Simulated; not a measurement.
One geometry of the cluster BC₄, several levels of theory.

```yaml
crystal:
  periodic: [false, false, false]
  atoms:
    - {symbol: B, position_ang: [-0.931223, -2.478167, 0.148581]}
    - {symbol: C, position_ang: [0.914001, 2.432865, -0.146035]}
    - {symbol: C, position_ang: [-0.446516, -1.188607, 0.071334]}
    - {symbol: C, position_ang: [0.460438, 1.225365, -0.073466]}
    - {symbol: C, position_ang: [0.003290, 0.008554, -0.000413]}
basis:
  gaussian: {orbitals: def2-TZVPD, initial_orbitals: start.molden}
magnetization: {spin_polarized: true, initial_magnetization: 1}
hamiltonian: {xc: r2scan, dispersion: d4}
scf: {omitted_lower_state_checks: [starts]}
output: {orbitals: {seedname: orbitals}}
```

The file start.molden holds the orbitals of an earlier run on this structure, at another level or in another basis.

```sh
$ dft run in.yaml --threads 4 --pin off --events-out ev --progress --plain --max-ram 3916MiB
```

It prints (some lines left out):

```
Functional definition: r2SCAN
861 factors; their error is unknown
mean field evaluation 1: about -4814.0923 eV, gradient 3.8e0 eV
mean field evaluation 2: about -4814.1373 eV, gradient 6.6e-2 eV
mean field evaluation 4: about -4814.1310 eV, gradient 4.8e-4 eV
mean field -4814.13095086 eV, -176.9160493090 hartree, gradient 3.0e-5 eV, S^2 0.865479; 0 other end points of the search recorded, 0 dependent functions left out
reference -4814.13096761 eV, -176.9160499247 hartree; 15, 14 occupied and 170, 171 virtual orbitals, 861 factors
Total energy: -4814.15819893 eV, -176.9170506570 hartree
Checks for a lower state left out: starts
```

Hardware: 4 threads of Intel Xeon Platinum 8259CL on a shared host. Wall time 2.6 s.

As the first input, with `gaussian: {orbitals: def2-TZVP, initial_orbitals: start.molden}`, `correlation: {method: mp2}` and without the key `hamiltonian` (abridged; 1.6 s):

```
Functional definition: HF
mean field -4787.17911623 eV, -175.9255876551 hartree, gradient 3.3e-6 eV, S^2 1.728517
5 core orbitals not correlated: weight in the atoms' cores, before any rotation towards them, 1.000 or more for the frozen orbitals, at most 0.000 for the correlated occupied ones
second order -15.88554975 eV of doubles, -0.00000000 eV of singles
Total energy: -4803.06466598 eV, -176.5093708406 hartree
Checks for a lower state left out: starts
```

First input, but with `gaussian: {orbitals: def2-TZVP, initial_orbitals: start.molden}`, `hamiltonian: {xc: {text: "exchange = 0.85*pbe_x + 0.15*exact_x\ncorrelation = pbe_c"}}` (abridged; 1.9 s):

```
Functional definition: unnamed
mean field -4810.56208028 eV, -176.7848957343 hartree, gradient 5.6e-6 eV, S^2 0.832966
Total energy: -4810.56211660 eV, -176.7848970690 hartree
Checks for a lower state left out: starts
```

First input, but with `gaussian: {orbitals: def2-TZVP, initial_orbitals: start.molden}`, `hamiltonian: {xc: {text: "exchange = 0.95*pbe_x + 0.05*exact_x\ncorrelation = pbe_c"}}` (abridged; 1.6 s):

```
Functional definition: unnamed
mean field -4810.64937137 eV, -176.7881036227 hartree, gradient 8.9e-5 eV, S^2 0.812499
Total energy: -4810.64941198 eV, -176.7881051148 hartree
Checks for a lower state left out: starts
```

The first input with `gaussian: {orbitals: def2-TZVP, initial_orbitals: start.molden}` (abridged; 2.1 s):

```
Functional definition: r2SCAN
mean field -4814.12561215 eV, -176.9158531151 hartree, gradient 2.2e-5 eV, S^2 0.865263
Total energy: -4814.15285882 eV, -176.9168544115 hartree
Checks for a lower state left out: starts
```

As the first input, with `gaussian: {orbitals: def2-TZVP, initial_orbitals: start.molden}`, `hamiltonian: {xc: {text: "exchange = 0.50*pbe_x + 0.50*exact_x\ncorrelation = pbe_c"}}` (abridged; 2.6 s):

```
Functional definition: unnamed
mean field -4810.51196204 eV, -176.7830539229 hartree, gradient 1.6e-5 eV, S^2 1.021873
Total energy: -4810.51198317 eV, -176.7830546994 hartree
Checks for a lower state left out: starts
```

As the first input, with `gaussian: {orbitals: def2-TZVP, initial_orbitals: start.molden}`, `hamiltonian: {xc: {name: LC-wPBE}}` (abridged; 3.7 s):

```
Functional definition: LC-wPBE
mean field -4811.51920646 eV, -176.8200694725 hartree, gradient 1.8e-5 eV, S^2 1.178487
Total energy: -4811.51920647 eV, -176.8200694728 hartree
Checks for a lower state left out: starts
```

Geometry: r2SCAN-D4/def2-SVP.

LC-ωPBE has ω = 0.4 bohr⁻¹. Correlated methods freeze 5 core orbitals. At r2SCAN-D4/def2-TZVPD, MP2/def2-TZVP, PBE with 15 % exact exchange/def2-TZVP, r2SCAN-D4/def2-TZVP and others the charge 0 doublet is spin-contaminated (final ⟨S²⟩ up to 1.73, 0.75 for a pure state). The structure comes from a short search, and lower isomers may exist.
